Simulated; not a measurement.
Ionisation ladder of fermium, from Fm66+ to Fm87+. Each ion is in the ground configuration listed by NIST, and IE = E(next ion) - E(this ion). Method: scalar-relativistic Kohn-Sham, PBEsol, spin-polarised, spherical densities, finite nucleus; open shells are filled with parallel spins first (spin-orbit coupling, left out, can overturn this in heavy ions); Fermi nuclear charge, rms radius 5.89 fm (estimated from 0.836 A^(1/3) + 0.57 fm); computed with a radial shooting solver on a logarithmic mesh with Libxc functionals.

species      configuration  IE, Delta-SCF (eV)  -e(HOMO) (eV)     HOMO  IE, NIST (eV)    kind  error (eV)
Fm66+    [Ar] 3d10 4s2 4p4              4875.6         4839.5  4p down           4760  theory      +115.6
Fm67+    [Ar] 3d10 4s2 4p3              4980.4         4942.3    4p up           4840  theory      +140.4
Fm68+    [Ar] 3d10 4s2 4p2              5063.9         5026.1    4p up           5420  theory      -356.1
Fm69+    [Ar] 3d10 4s2 4p1              5146.1         5109.1    4p up           5510  theory      -363.9
Fm70+        [Ar] 3d10 4s2              5792.3         5753.8       4s           5760  theory       +32.3
Fm71+        [Ar] 3d10 4s1              5888.6         5849.7    4s up           5860  theory       +28.6
Fm72+            [Ar] 3d10              9315.7         9228.4       3d           9200  theory      +115.7
Fm73+             [Ar] 3d9              9504.4         9416.6  3d down           9370  theory      +134.4
Fm74+             [Ar] 3d8              9693.8         9605.7  3d down           9570  theory      +123.8
Fm75+             [Ar] 3d7              9883.9         9795.4  3d down           9770  theory      +113.9
Fm76+             [Ar] 3d6             10074.2         9985.7  3d down           9970  theory      +104.2
Fm77+             [Ar] 3d5             10319.2        10227.6    3d up          10160  theory      +159.2
Fm78+             [Ar] 3d4             10516.0        10424.0    3d up          10660  theory      -144.0
Fm79+             [Ar] 3d3             10713.7        10621.2    3d up          10860  theory      -146.3
Fm80+             [Ar] 3d2             10911.9        10819.2    3d up          11080  theory      -168.1
Fm81+             [Ar] 3d1             11110.4        11017.5    3d up          11280  theory      -169.6
Fm82+                 [Ar]             12251.0        12172.3       3p          11850  theory      +401.0
Fm83+         [Ne] 3s2 3p5             12427.5        12349.2  3p down          12020  theory      +407.5
Fm84+         [Ne] 3s2 3p4             12600.6        12523.9  3p down          12220  theory      +380.6
Fm85+         [Ne] 3s2 3p3             12828.7        12746.9    3p up          12390  theory      +438.7
Fm86+         [Ne] 3s2 3p2             13008.2        12926.8    3p up          14180  theory     -1171.8
Fm87+         [Ne] 3s2 3p1             13184.3        13104.5    3p up          14400  theory     -1215.7

Reference values: NIST Atomic Spectra Database (exp. = measured, semi-emp. = semi-empirical, theory = theoretical value adopted there). The ionisation energy per charge of the ion left behind rises most, in proportion, at Fm72+ ([Ar] 3d10), from 81.786 to 127.61 eV. Open shells are spherical and high-spin; term and fine-structure splittings are not resolved. Spin-orbit splitting is averaged out at the scalar-relativistic level.

Cost: 23 timed runs behind this took 0.1 to 0.18 s of wall time each (median 0.14 s), on one thread (processor not recorded).
